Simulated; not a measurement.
Results of a calculation; reference values are marked as such.
Lr67+, 36 electrons, occupied as [Kr]. Level of theory: Dirac Kohn-Sham, LB94 model potential, spin-unpolarised, spherical densities, finite nucleus; Fermi nuclear charge, rms radius 5.95 fm (estimated from 0.836 A^(1/3) + 0.57 fm) (a radial shooting solver on a logarithmic mesh with Libxc functionals).

Radial electron density D(r) = 4 pi r^2 rho(r):

| r (bohr) | D(r) (e/bohr) |
|---|---|
| 0.0006953 | 28.46 |
| 0.000784 | 32.89 |
| 0.0008839 | 37.91 |
| 0.0009966 | 43.54 |
| 0.001115 | 49.40 |
| 0.001257 | 56.35 |
| 0.001417 | 64.02 |
| 0.001598 | 72.39 |
| 0.001802 | 81.44 |
| 0.002015 | 90.45 |
| 0.002272 | 100.6 |
| 0.002562 | 111.1 |
| 0.002888 | 121.8 |
| 0.00323 | 131.7 |
| 0.003642 | 141.9 |
| 0.004107 | 151.3 |
| 0.00463 | 159.5 |
| 0.005221 | 166.1 |
| 0.005839 | 170.4 |
| 0.006584 | 172.8 |
| 0.007423 | 172.7 |
| 0.00837 | 170.3 |
| 0.009362 | 166.3 |
| 0.01056 | 160.9 |
| 0.0119 | 155.3 |
| 0.01342 | 150.8 |
| 0.01513 | 148.8 |
| 0.01692 | 150.2 |
| 0.01908 | 155.9 |
| 0.02151 | 165.4 |
| 0.02426 | 177.5 |
| 0.02713 | 189.0 |
| 0.03059 | 198.4 |
| 0.03449 | 202.1 |
| 0.03889 | 198.2 |
| 0.04384 | 187.2 |
| 0.04904 | 173.3 |
| 0.05529 | 159.6 |
| 0.06234 | 152.5 |
| 0.07029 | 155.2 |
| 0.07862 | 165.4 |
| 0.08864 | 178.7 |
| 0.09995 | 185.5 |
| 0.1127 | 178.2 |
| 0.1271 | 155.3 |
| 0.1421 | 125.3 |
| 0.1602 | 93.76 |
| 0.1807 | 71.33 |
| 0.2037 | 60.09 |
| 0.2278 | 55.33 |
| 0.2569 | 49.62 |
| 0.2896 | 39.52 |
| 0.3266 | 26.43 |
| 0.3682 | 14.39 |
| 0.4118 | 6.636 |
| 0.4643 | 2.274 |
| 0.5236 | 0.5923 |
| 0.5903 | 0.1140 |
| 0.6603 | 0.01809 |
| 0.7444 | 0.001756 |
| 0.8394 | 0.0001125 |

D(r) has 3 maxima, at r = 0.00696, 0.0345, 0.101 bohr, and minima at 0.0153, 0.0644 bohr, inside which lie 2.15, 10.79 electrons.

Timing: the calculation behind this took 0.11 s of wall time on one thread (processor not recorded).
